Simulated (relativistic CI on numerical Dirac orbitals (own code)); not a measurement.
Computed by Dirac-Coulomb-Breit CI, orbitals from a KLI potential per configuration, model QED (radiative potential, 1s self-energy scaled to tabulated hydrogen-like ionisation energies up to Z = 110 and extrapolated), unscaled Slater integrals (own radial code, finite nucleus).

The strongest absorption lines from the ground level of an ion, among the configurations computed and to levels below about 13400 eV (vacuum wavelength in nm, gf): 0.10217 (0.23), 0.12000 (0.00044), 0.12075 (0.069), 0.28442 (2), 0.29229 (0.25).

**Question.** Which ion is it?
A. Ts¹⁰⁵⁺
B. Mt⁹⁵⁺
C. Md⁸⁷⁺
D. Ts¹⁰³⁺

**Answer.** D. Ts¹⁰³⁺ has 14 electrons and the ground level 3s2.3p2 3P_0; the strongest line goes to 3s2.3p.3d 3D°_1. The pattern of lines fixes the number of electrons, and along that sequence the line energies rise steadily with the charge (about as its square where n changes within one kind of shell, about linearly where n is kept but much faster in heavy ions where fine structure, which grows about as Z⁴, sets the gap, and irregularly where shells cross), which fixes Z. Configurations outside the model, such as inner-shell arrays, can give stronger lines. At this charge energies of transitions that change n are usually good to better than 1 %, and those within a shell (Δn = 0) to a few per cent.

LS names give the leading component of a level, which can be under half, so a name can repeat, a term be missing and a line seem to break the LS rules.

The run behind this took 0.52 s (wall time) on one thread (processor not recorded).
